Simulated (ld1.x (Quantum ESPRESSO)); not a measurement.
# Configuration tests for Rb (Z = 37) (RRKJ)

- Element: rubidium (Rb)
- Generator: ld1.x (Quantum ESPRESSO) 7.5
- Type: norm-conserving RRKJ (Kleinman–Bylander form)
- Functional: PBE
- Relativity: scalar-relativistic
- Frozen core: [Ar] 3d10
- Valence charge: 9
- Reference configuration: 4s2 4p6 5s1 5p0
- Partial waves: 4p (bound): rc 2.05 bohr; 4d channel at 0.3 Ry: rc 1.85 bohr; 4s (bound): rc 2.15 bohr
- Local potential: the s channel
- Core correction: Bessel-smoothed model core inside 1.70 bohr

Occupied shells without a wave of their own: 5s. They enter only through the test configuration that unscreens the potential, and ld1.x also counts them in the model core charge.

Energies are relative to the spin-unpolarised reference configuration 4s2 4p6 5s1 5p0; without spin polarisation the order of configurations can differ from experiment.

ld1.x takes every shell without a wave as core, so the model core holds the 5s electrons as well and exchange and correlation see them twice. This cancels in the reference configuration, but the file is broken for other ones, and its errors say nothing about a proper core correction.

```csv
valence configuration,charge,ΔE all-electron (eV),error AE − PS (meV)
4s2 4p6 5s0 5p0,+1,4.154,-463
4s2 4p6 5s0.5 5p0,+0.5,1.578,-161
4s2 4p6 5s0 5p1,0,1.520,-232
4s1 4p6 5s1 5p0,+1,37.735,+73
4s2 4p5 5s1 5p0,+1,21.140,+79
```

Levels in the configuration 4s2 4p6 5s0 5p0:

```
level  all-electron (eV)  pseudo (eV)
   4s            -37.631      -38.026
   4p            -21.650      -22.019
```

Timing: the calculation behind this took 2.1 s of wall time on one thread (processor not recorded).
